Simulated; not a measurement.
All-electron atom: the actinium ion Ac9+ in [Hg] (the NIST ground configuration). Calculated with a radial shooting solver on a logarithmic mesh with Libxc functionals: Dirac Kohn-Sham, exchange-only PBE, spin-unpolarised, spherical densities, finite nucleus; Fermi nuclear charge, rms radius 5.6697 fm.

Normalised radial functions P(r) = r R(r) (large component), r in bohr:

r	4f7/2	5d3/2	6s1/2
0.0005648	0.0000	0.0000	0.0435
0.0008699	0.0000	0.0000	0.0586
0.001329	0.0000	0.0001	0.0770
0.002048	0.0000	0.0003	0.0985
0.003129	0.0000	0.0007	0.1196
0.004819	0.0000	0.0020	0.1339
0.007364	0.0001	0.0054	0.1276
0.01134	0.0004	0.0152	0.0814
0.01733	0.0020	0.0403	-0.0166
0.0267	0.0090	0.1015	-0.1465
0.0408	0.0363	0.2215	-0.2014
0.06284	0.1319	0.3918	-0.0404
0.09603	0.3900	0.4532	0.2444
0.1479	0.9125	0.1158	0.1649
0.226	1.5102	-0.5148	-0.3296
0.3482	1.6478	-0.5186	-0.1562
0.532	1.0783	0.4968	0.5594
0.8195	0.3664	1.2105	0.0343
1.252	0.0540	0.7783	-0.9635
1.929	0.0022	0.1758	-0.6849
2.947	0.0000	0.0106	-0.1148
4.54	0.0000	0.0001	-0.0027

4f7/2: eigenvalue -406.31 eV, 0 radial nodes, <r> = 0.381 bohr, 90 % of the charge inside 0.594 bohr. 5d3/2: eigenvalue -190.90 eV, 2 radial nodes at r = 0.160, 0.444 bohr, <r> = 0.926 bohr, 90 % of the charge inside 1.34 bohr. 6s1/2: eigenvalue -139.22 eV, 5 radial nodes at r = 0.0163, 0.0667, 0.171, 0.379, 0.830 bohr, <r> = 1.47 bohr, 90 % of the charge inside 2.05 bohr.

Cost: the calculation behind this took 0.14 s of wall time on one thread (processor not recorded).
